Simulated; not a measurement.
Reactions of `C=C1N[SiH2]1`.

Calculated with an electronic-structure code (gas phase, PBE0-D4/def2-TZVP geometries, no zero-point term in ΔE). CBS: MP2 limit from def2 TZ/QZ plus the TZ coupled-cluster correction, frozen cores. This one scheme is used for every species, atoms too. DFT in def2-TZVPP. Open shells (•) are unrestricted, without spin–orbit coupling. Spin–orbit coupling would lower the free atoms: a little for C, Si. Elements past krypton have def2 core potentials. For I outer-core shells are correlated without core-valence functions, so the limit isn't a true one: a few kJ/mol of doubt a bond, and 10 to 20 or more in all where bonds break to atoms. Each species was taken in one conformer, which may not be the lowest.

```tsv
reaction	CCSD/CBS(def2) (eV)	PBE0-D4 (eV)	B2PLYP (eV)	ωB97X-V (eV)
`C=C1N[SiH2]1` → `C1=NC[SiH2]1`	-0.13	-0.05	-0.05	-0.15
`C=C1N[SiH2]1` → 2 C• + 5 H• + N• + Si•	33.77	34.68	34.16	34.64
`C=C1N[SiH2]1` → `C[SiH2]C#N`	-1.96	-1.59	-1.95	-1.83
`C=C1N[SiH2]1` → `NC#C[SiH3]`	-0.08	0.10	-0.11	0.03
`C=C1N[SiH2]1` → `C1=C[SiH2]N1`	-0.93	-0.85	-0.84	-0.89
`C=C1N[SiH2]1` → `N=C=C[SiH3]`	-0.41	-0.39	-0.52	-0.42
`C=C1N[SiH2]1` → `NC1=C[SiH2]1`	0.07	0.00	0.08	0.04
`C=C1N[SiH2]1` → `C#C[SiH2]N`	-1.17	-0.73	-1.09	-0.90
`C=C1N[SiH2]1` → `C#CN[SiH3]`	-0.16	0.12	-0.14	-0.01
`C=C1N[SiH2]1` + `FC[SiH2]I` → `C=C1N[SiH]1I` + `FC[SiH3]`	-0.05	-0.07	-0.07	-0.05
```

Problem. Give the CCSD(T)/CBS values in the same order. (Estimate.)

Solution. The program gave: -0.13, 34.39, -1.92, -0.04, -0.92, -0.40, 0.08, -1.13, -0.10, -0.07 eV.

Largest T1 diagnostic: 0.015, for `N=C=C[SiH3]`.

Wall-clock times of runs on species here (8 to 9 atoms): PBE0-D4/def2-TZVPP single point (12 runs), 1.7 to 5.5 s each on 2 to 4 threads; PBE0-D4/def2-TZVP vibrational analysis (10 runs), 55 s to 3.4 min each on 2 threads. They ran on various AMD EPYC, Arm Neoverse and Intel Xeon processors. The hosts were shared, so the times are rough. The program was a development build.
